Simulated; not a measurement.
Input (PBE0/def2-TZVPD) for Ag⁻ held in the triplet 4d¹⁰5s¹5p¹, an excited state (the anion's ground state is the closed-shell 4d¹⁰5s² singlet):

Input:
```yaml
crystal:
  periodic: [false, false, false]
  atoms:
    - {symbol: Ag, position_ang: [0.00000000, 0.00000000, 0.00000000]}
basis:
  gaussian:
    orbitals: def2-TZVPD
hamiltonian:
  xc: {name: PBE0}
total_charge: -1
magnetization: {spin_polarized: true, initial_magnetization: 2}
scf: {lower_state_search: full}
```

Output:

```
Functional definition: PBE0
integrals: 0.01 GiB planned
266 factors; integrals over basis functions are off by at most 2.7e-4 eV
mean field: 0.10 GiB planned
mean field evaluation 1: about -3979.3622 eV, gradient 6.9e1 eV
mean field evaluation 2: about -3979.6744 eV, gradient 6.9e1 eV
mean field evaluation 4: about -3996.8758 eV, gradient 1.9e1 eV
mean field evaluation 8: about -3998.1420 eV, gradient 3.7e-1 eV
mean field evaluation 16: about -3998.1426 eV, gradient 5.1e-5 eV
mean field evaluation 32: about -3998.1399 eV, gradient 3.9e-1 eV
mean field evaluation 64: about -3998.1426 eV, gradient 2.6e-3 eV
mean field evaluation 96: about -3998.1426 eV, gradient 8.4e-6 eV
mean field evaluation 128: about -3998.1404 eV, gradient 3.4e-1 eV
mean field evaluation 160: about -3998.1399 eV, gradient 3.9e-1 eV
mean field -3998.14262808 eV, -146.9290315435 hartree, gradient 5.1e-5 eV, S^2 2.001730; 10 other end points of the search recorded, 0 dependent functions left out
reference -3998.14264668 eV, -146.9290322272 hartree; 11, 9 occupied and 29, 31 virtual orbitals, 266 factors
Total energy: -3998.14264668 eV, -146.9290322272 hartree
```
